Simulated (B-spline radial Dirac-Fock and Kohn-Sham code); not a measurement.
Auger decay of the N4 hole in Bk²⁺

System: berkelium as Bk²⁺, configuration 1s2 2s2 2p6 3s2 3p6 3d10 4s2 4p6 4d10 4f14 5s2 5p6 5d10 5f9 6s2 6p6, inside a Watson sphere of charge -2 and radius 2.7 Å (a model of the Madelung potential; inside it an electron's potential energy is raised by 10.7 eV).

The run's input, task.json:

```json
{"items": [{
  "Z": 97,
  "q": 2,
  "cfg": [[1, 0, 2], [2, 0, 2], [2, 1, 6], [3, 0, 2], [3, 1, 6], [3, 2, 10], [4, 0, 2], [4, 1, 6], [4, 2, 10], [4, 3, 14], [5, 0, 2], [5, 1, 6], [5, 2, 10], [5, 3, 9], [6, 0, 2], [6, 1, 6]],
  "A": 247,
  "rrms": 5.8153,
  "watson": [-2, 2.7],
  "do": ["binding", "quiet", "decay"],
  "holes": ["K", "L1", "L2", "L3", "M1", "M2", "M3", "M4", "M5", "N1", "N2", "N3", "N4", "N5", "N6", "N7"]
}]}
```

Launch: `python xray_run.py task.json out`

Level of theory: one-electron (LDA, Dirac) transition rates at Dirac-Fock energies; a radial atomic solver. Kinetic energies are configuration averages from the vacuum level; the two-hole energies are estimated from single-hole states.

```tsv
transition	kinetic energy (eV)	width (meV)	share (%)
N4-N6O1	8.83	879	12.9
N4-N7O1	23.75	57.7	0.8
N4-N5O6	28.83	31.7	0.5
N4-N5O7	30.49	41.2	0.6
N4-N6O2	86.71	752	11.0
N4-N7O2	101.3	112	1.6
N4-N6O3	166.0	857	12.5
N4-N7O3	181.0	56.1	0.8
N4-N6O4	282.8	855	12.5
N4-N6O5	294.6	890	13.0
N4-N7O4	297.4	907	13.3
N4-N7O5	309.7	37.7	0.6
N4-N6P1	365.8	159	2.3
N4-N6P2	391.3	121	1.8
N4-O1O4	392.1	79.8	1.2
N4-N6P3	405.2	118	1.7
N4-N6O6	419.2	50.9	0.7
N4-N6O7	420.7	46.0	0.7
N4-O2O4	471.3	58.1	0.8
N4-O3O4	547.0	119	1.7
N4-O4O4	662.6	78.1	1.1
N4-O4O5	674.1	152	2.2
N4-O4O6	797.7	50.3	0.7
N4-O4O7	798.6	69.3	1.0
```

Coster-Kronig rates are the weakest part of this model and often come out 1.5 to 2.5 times too large. Channels within a few eV of threshold rest on estimated energies and may be closed in reality. The listed channels hold 96 % of the non-radiative rate. Summed by principal shells, of 6.84 eV in all: NNO 81.8 %, NOO 10.8 %, NNP 6.6 %, NOP 0.8 %.

Values without a named source are computed, but for edge energies of neutral atoms, which are taken from tables.
